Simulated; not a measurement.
The numbers below are computed, except where a source is named.
All-electron atom: Am I in [Rn] 5f7 7s2 (the NIST ground configuration). Code: a radial shooting solver on a logarithmic mesh with Libxc functionals. Model: Dirac Kohn-Sham, BLYP, spin-unpolarised, spherical densities, finite nucleus; open shells fill j = l - 1/2 first; Fermi nuclear charge, rms radius 5.9048 fm.

Spin-orbit splittings of the eigenvalues, e(l+1/2) - e(l-1/2), with zeta = 2 splitting/(2l+1) and mean radii in bohr:

shell  occ.  splitting (eV)  zeta (eV)  <r> j=l-1/2  <r> j=l+1/2
2p        6            4495       2997      0.04333      0.05397
3p        6            1044      696.3       0.1314       0.1505
3d       10           208.1      83.23       0.1295       0.1351
4p        6           276.7      184.5       0.3015       0.3388
4d       10           50.36      20.14       0.3342       0.3452
4f       14           13.48      3.853       0.3314       0.3367
5p        6           68.08      45.39       0.6494       0.7293
5d       10           10.13      4.051       0.8095       0.8377
5f        7           1.133     0.3237        1.357        1.432
6p        6           10.52      7.015        1.561        1.832

Cost: the run behind this took 0.23 s of wall time on one thread (processor not recorded).
